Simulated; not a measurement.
Coulomb parameter of the 6d shell of the bohrium ion Bh+ in the model configuration [Rn] 5f14 6d5 7s1, as a second difference U = [E(n + 0.5) + E(n - 0.5) - 2 E(n)] / (0.5)^2 with all orbitals relaxed. "Bare": the charge of the atom changes with n. "Screened": the 7s shell takes up the change at fixed total charge, which measures U(6d,6d) + U(7s,7s) - 2 U(6d,7s). All-electron calculation, Dirac Kohn-Sham, LDA (Slater exchange, Perdew-Wang correlation), spin-unpolarised, spherical densities, point nucleus; open shells are shared between the two j in proportion to 2j + 1. Program: a radial shooting solver on a logarithmic mesh with Libxc functionals.

| case | configuration | E - E(n) (eV) |
|---|---|---|
| start | [Rn] 5f14 6d5 7s1 | 0.000 |
| bare +0.5 | [Rn] 5f14 6d5.5 7s1 | -5.050 |
| bare -0.5 | [Rn] 5f14 6d4.5 7s1 | 7.298 |
| screened +0.5 | [Rn] 5f14 6d5.5 7s0.5 | 1.242 |
| screened -0.5 | [Rn] 5f14 6d4.5 7s1.5 | -1.153 |

U(bare) = 8.989 eV, U(screened by 7s) = 0.358 eV.

Time and hardware: 5 timed runs behind this needed 0.31 to 0.35 s of wall time each (median 0.31 s), on one thread (processor not recorded).
